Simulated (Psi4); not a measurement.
C₂H₆N, charge -1, singlet, geometry from GFN2-xTB (a state made from the parent by changing its charge) (a gas-phase anion, which may not be bound at this level), atoms displaced at random by about 0.03 Å a coordinate; TPSS/6-31G, gradient (Psi4).

Psi4 was given this input:
```
memory 2 GB

molecule {
-1 1
  C    -1.29020019    0.31566177    0.01852501
  C     0.20785068   -0.40862605   -0.27933118
  N     1.33867456    0.25383541    0.08924902
  H    -2.10834517   -0.16048696   -0.30868860
  H    -1.21033385    1.28006608   -0.33461679
  H    -1.40189789    0.37045214    1.14817116
  H    -0.03059296   -1.51859673    0.14396597
  H     0.17549960   -0.55449642   -1.35823157
  H     1.35682488    0.31955634    1.16085533
symmetry c1
no_reorient
no_com
}

set basis 6-31g

gradient('tpss')
print_variables()
```

Q: Predict the main parts of the log of this Psi4 run.

A: 
```
gradient() will perform analytic gradient computation.

   => Loading Basis Set <=

    Name: 6-31G
    Role: ORBITAL
    Keyword: BASIS

         ---------------------------------------------------------
                                   SCF
               by Justin Turney, Rob Parrish, Andy Simmonett
                          and Daniel G. A. Smith
                              RKS Reference
         ---------------------------------------------------------

  ==> Geometry <==

    Molecular point group: c1
    Full point group: C1

    Geometry (in Angstrom), charge = -1, multiplicity = 1:

       Center              X                  Y                   Z               Mass
    ------------   -----------------  -----------------  -----------------  -----------------
         C           -1.290200190000     0.315661770000     0.018525010000    12.000000000000
         C            0.207850680000    -0.408626050000    -0.279331180000    12.000000000000
         N            1.338674560000     0.253835410000     0.089249020000    14.003074004430
         H           -2.108345170000    -0.160486960000    -0.308688600000     1.007825032230
         H           -1.210333850000     1.280066080000    -0.334616790000     1.007825032230
         H           -1.401897890000     0.370452140000     1.148171160000     1.007825032230
         H           -0.030592960000    -1.518596730000     0.143965970000     1.007825032230
         H            0.175499600000    -0.554496420000    -1.358231570000     1.007825032230
         H            1.356824880000     0.319556340000     1.160855330000     1.007825032230

  Running in c1 symmetry.

  Rotational constants: A =      1.17782  B =      0.28269  C =      0.25602 [cm^-1]
  Rotational constants: A =  35310.23216  B =   8474.93664  C =   7675.40130 [MHz]
  Nuclear repulsion =   74.267692033521001

  Charge       = -1
  Multiplicity = 1
  Electrons    = 26
  Nalpha       = 13
  Nbeta        = 13

  ==> Algorithm <==

  SCF Algorithm Type is DF.
  DIIS enabled.
  MOM disabled.
  Fractional occupation disabled.
  Guess Type is SAD.
  Energy threshold   = 1.00e-08
  Density threshold  = 1.00e-08
  Integral threshold = 1.00e-12

  ==> Primary Basis <==

  Basis Set: 6-31G
    Blend: 6-31G
    Number of shells: 27
    Number of basis functions: 39
    Number of Cartesian functions: 39
    Spherical Harmonics?: false
    Max angular momentum: 1

  ==> DFT Potential <==

   => LibXC <=

    Version 7.1.2
    S. Lehtola, C. Steigemann, M. J. T. Oliveira, and M. A. L. Marques,  SoftwareX 7, 1–5 (2018) (10.1016/j.softx.2017.11.002)

   => Composite Functional: TPSS <=

    TPSS Meta-GGA XC Functional

    J. Tao, et al., Phys. Rev. Lett., 91, 146401, 2003

    Deriv               =              1
    GGA                 =           TRUE
    Meta                =           TRUE

    Exchange Hybrid     =          FALSE
    MP2 Hybrid          =          FALSE

   => Exchange Functionals <=

    1.0000   XC_MGGA_X_TPSS

   => Correlation Functionals <=

    1.0000   XC_MGGA_C_TPSS

   => LibXC Density Thresholds  <==

    XC_MGGA_C_TPSS:  1.00E-15
    XC_MGGA_X_TPSS:  1.00E-15

   => Molecular Quadrature <=

    Radial Scheme          =       TREUTLER
    Pruning Scheme         =           NONE
    Nuclear Scheme         =       TREUTLER

    Blocking Scheme        =         OCTREE
    BS radius alpha        =              1
    Pruning alpha          =              1
    Radial Points          =             75
    Spherical Points       =            302
    Total Points           =         193326
    Total Blocks           =           1476
    Max Points             =            256
    Max Functions          =             39
    Weights Tolerance      =       1.00E-15

   => Loading Basis Set <=

    Name: (6-31G AUX)
    Role: JKFIT
    Keyword: DF_BASIS_SCF

  ==> Integral Setup <==

  SCF_SUBTYPE=INCORE selected. In-core MEM_DF algorithm will be used.
  Using in-core AOs.

[...]
  @DF-RKS Final Energy:  -134.45357566668778
    Total Energy =                       -134.4535756666877830
[...]
         C           -1.290200190000     0.315661770000     0.018525010000    12.000000000000
         C            0.207850680000    -0.408626050000    -0.279331180000    12.000000000000
         N            1.338674560000     0.253835410000     0.089249020000    14.003074004430
         H           -2.108345170000    -0.160486960000    -0.308688600000     1.007825032230
         H           -1.210333850000     1.280066080000    -0.334616790000     1.007825032230
         H           -1.401897890000     0.370452140000     1.148171160000     1.007825032230
         H           -0.030592960000    -1.518596730000     0.143965970000     1.007825032230
         H            0.175499600000    -0.554496420000    -1.358231570000     1.007825032230
         H            1.356824880000     0.319556340000     1.160855330000     1.007825032230

  Nuclear repulsion =   74.267692033521001

  ==> Basis Set <==

  Basis Set: 6-31G
    Blend: 6-31G
    Number of shells: 27
    Number of basis functions: 39
    Number of Cartesian functions: 39
    Spherical Harmonics?: false
    Max angular momentum: 1

  ==> DFJKGrad: Density-Fitted SCF Gradients <==

    Gradient:                    1
    J tasked:                  Yes
    K tasked:                   No
    wK tasked:                  No
    Integrals threads:           1
    Schwarz Cutoff:          1E-12
    Fitting Condition:       1E-10

   => Auxiliary Basis Set <=

  Basis Set: (6-31G AUX)
    Blend: CC-PVDZ-JKFIT
    Number of shells: 126
    Number of basis functions: 393
    Number of Cartesian functions: 393
    Spherical Harmonics?: false
    Max angular momentum: 3

  ==> DFT Potential <==

   => LibXC <=

    Version 7.1.2
    S. Lehtola, C. Steigemann, M. J. T. Oliveira, and M. A. L. Marques,  SoftwareX 7, 1–5 (2018) (10.1016/j.softx.2017.11.002)

   => Composite Functional: TPSS <=

    TPSS Meta-GGA XC Functional

    J. Tao, et al., Phys. Rev. Lett., 91, 146401, 2003

    Deriv               =              1
    GGA                 =           TRUE
    Meta                =           TRUE

    Exchange Hybrid     =          FALSE
    MP2 Hybrid          =          FALSE

   => Exchange Functionals <=

    1.0000   XC_MGGA_X_TPSS

   => Correlation Functionals <=

    1.0000   XC_MGGA_C_TPSS

   => LibXC Density Thresholds  <==

    XC_MGGA_C_TPSS:  1.00E-15
    XC_MGGA_X_TPSS:  1.00E-15

   => Molecular Quadrature <=

    Radial Scheme          =       TREUTLER
    Pruning Scheme         =           NONE
    Nuclear Scheme         =       TREUTLER

    Blocking Scheme        =         OCTREE
    BS radius alpha        =              1
    Pruning alpha          =              1
    Radial Points          =             75
    Spherical Points       =            302
    Total Points           =         193326
    Total Blocks           =           1476
    Max Points             =            256
    Max Functions          =             39
    Weights Tolerance      =       1.00E-15

  -Total Gradient:
     Atom            X                  Y                   Z
    ------   -----------------  -----------------  -----------------
       1       -0.077759724097     0.010286350751    -0.070727108625
       2        0.055147973089     0.028053128304    -0.009609425585
       3       -0.034755561936    -0.021920323019    -0.023457594163
       4        0.067907141261     0.044217965473     0.035852842511
       5       -0.001935738237    -0.051513793537     0.019868573858
       6       -0.004134306404    -0.001362364364     0.014133327651
       7       -0.003344894486    -0.010662391268     0.004724762896
       8       -0.002051456814     0.002380949141     0.016574307656
       9        0.000887306363     0.000488278611     0.012630079577

  Variable Map:
  ----------------------------------------------------------------------------
[...]
  Array Variable Map:
  ----------------------------------------------------------------------------
[...]
[...]
```
